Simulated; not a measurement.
Basis sets compared for Ga(PH3)Me3 (C₃H₁₂GaP). Charge 0, multiplicity 1. Geometry PBE-D4/def2-SVP. The program on 4 threads of Arm Neoverse V1 on a shared host; times are rough, and most runs start from earlier orbitals.

```xyz
17

C    -1.8857   -0.9354   -0.3307
C     0.3074    1.4133   -1.5669
C    -0.1474    1.1040    1.8341
Ga   -0.3932    0.3633   -0.0106
P     1.5488   -1.4134    0.0660
H     1.7331   -2.3049   -1.0409
H     1.5925   -2.4148    1.0906
H     2.9188   -1.0067    0.1773
H    -2.8436   -0.3745   -0.3832
H    -1.9897   -1.6766    0.4886
H    -1.7759   -1.4827   -1.2894
H    -0.4126    2.2260   -1.8041
H     0.4133    0.7980   -2.4843
H     1.2832    1.8951   -1.3511
H     0.8588    1.5467    1.9852
H    -0.3208    0.3448    2.6242
H    -0.8869    1.9178    1.9952
```

Another isomer (singlet) lies 0.35 eV lower at PBE0-D4/def2-TZVP; other spin states weren't run for this one.

Binding counts from free atoms (C triplet, Ga doublet, P quartet, H doublet) in the same basis, without a counterpoise term.

```json
{"level": "PBE-D4/def2-SVP", "functions": "152", "energy (Eh)": "-2386.6708", "HOMO (eV)": "-5.67", "LUMO (eV)": "-0.57", "binding per atom (eV)": "3.49", "wall time": "1.7 s"}
{"level": "PBE0-D4/def2-SVP", "functions": "152", "energy (Eh)": "-2386.7764", "HOMO (eV)": "-6.91", "LUMO (eV)": "0.32", "binding per atom (eV)": "3.46", "wall time": "2.6 s"}
```

(1) Estimate the rows for PBE-D4/def2-TZVP (with forces), PBE0-D4/def2-TZVP.

## Answers

(1) 
```csv
level,functions,energy (Eh),HOMO (eV),LUMO (eV),binding per atom (eV),wall time
PBE-D4/def2-TZVP (with forces),250,-2387.1740,-5.82,-0.94,3.48,3.9 s
PBE0-D4/def2-TZVP,250,-2387.2712,-7.01,-0.04,3.45,6.5 s
```
